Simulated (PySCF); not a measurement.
# How methods differ on the excitation energy of Po²⁺

Po²⁺ [Xe] 4f14 5d10 6s2 6p2 (3P) → Po²⁺ [Xe] 4f14 5d10 6s2 6p1 6d1 (high-spin determinant), as a difference of total energies. Calculation: PySCF 2.14, in x2c-TZVPPall with one added diffuse shell each of s, p, d, f type (12s8p7d4f, 99 functions); the spin-free X2C one-electron Hamiltonian (Gaussian nucleus). Correlated levels: valence: [Xe] 4f14 5d10 frozen. The calculations carry no spin-orbit coupling.

| method | excitation energy (cm⁻¹) |
| --- | --- |
| UHF | 102960 |
| MP2 (valence) | 101110 |
| SCS-MP2 (valence) | 101170 |
| CCSD (valence) | 92101 |
| CCSD(T) (valence) | 86237 |

Spin-orbit coupling is strong in these open shells (close to jj coupling). The scalar numbers leave it out and a first-order estimate fails, so it can dominate the gap to the real levels.

The promoted electron is Rydberg-like, and one or two diffuse shells describe it only roughly, which tends to raise the upper state.

The coupled-cluster amplitudes are large for the upper state (T1 above 0.03 or a double amplitude above 0.15), so a single reference is strained.

One determinant can mix LS terms or lose the atom's symmetry, so its energy needn't be that of a pure term.
